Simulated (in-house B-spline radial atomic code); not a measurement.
The outermost shell (largest non-relativistic mean radius) with and without relativity; Dirac values are averaged over j. Computed with a radial B-spline atomic code at the basis-set limit: non-relativistic Hartree-Fock and Dirac-Hartree-Fock, averages of the configuration (point nuclei without relativity, finite nuclei with it).

```
 ion           configuration  outermost shell  radius non-relativistic (bohr)  radius Dirac (bohr)  radius change (%)  level non-relativistic (eV)  level Dirac (eV)  spin-orbit splitting (eV)
Cu4+                [Ar] 3d7               3d                         0.79592              0.79864            0.34147                      -84.269           -83.764                    0.36988
Zn4+                [Ar] 3d8               3d                         0.76406               0.7667            0.34495                      -87.223           -86.677                     0.4524
Ga4+                [Ar] 3d9                ?                               ?                    ?                  ?                            ?                 ?                          ?
Xe4+       [Kr] 4d10 5s2 5p2               5p                          1.9823               1.9583            -1.2102                      -52.527           -52.969                     1.8288
Pr4+                [Xe] 4f1               5p                          1.6427               1.6179            -1.5077                      -66.871           -67.655                     3.6836
Tb4+                [Xe] 4f7                ?                               ?                    ?                  ?                            ?                 ?                          ?
Dy4+                [Xe] 4f8               5p                          1.4712               1.4335            -2.5593                      -74.644           -76.473                     5.9481
Er4+               [Xe] 4f10               5p                          1.4313               1.3902            -2.8717                      -76.685           -78.864                     6.7434
Ir4+           [Xe] 4f14 5d5               5d                          1.4585               1.4767              1.242                      -58.582           -57.064                     1.5086
Ac4+  [Xe] 4f14 5d10 6s2 6p5                ?                               ?                    ?                  ?                            ?                 ?                          ?
Cm4+                [Rn] 5f6               6p                          1.6942               1.5968            -5.7486                      -66.177           -70.741                     14.204
Es4+                [Rn] 5f9               6p                          1.6264               1.5184            -6.6389                      -68.985           -74.853                     17.252
```

Fill in the row of Ga4+.

outermost shell: 3d; radius non-relativistic (bohr): 0.7348; radius Dirac (bohr): 0.73736; radius change (%): 0.34848; level non-relativistic (eV): -90.144; level Dirac (eV): -89.554; spin-orbit splitting (eV): 0.54819.

Fill in the row of Tb4+.

outermost shell: 5p; radius non-relativistic (bohr): 1.4923; radius Dirac (bohr): 1.4564; radius change (%): -2.4067; level non-relativistic (eV): -73.599; level Dirac (eV): -75.264; spin-orbit splitting (eV): 5.5779.

Fill in the row of Ac4+.

outermost shell: 6p; radius non-relativistic (bohr): 1.9413; radius Dirac (bohr): 1.8702; radius change (%): -3.6624; level non-relativistic (eV): -56.515; level Dirac (eV): -58.287; spin-orbit splitting (eV): 8.0246.

Which member changes most?

Einsteinium (Es4+): its 6p shell contracts by 6.6 %.

Cost: 24 timed runs behind this needed 0.04 to 1.8 s of wall time each (median 0.63 s), on one thread (processor not recorded).
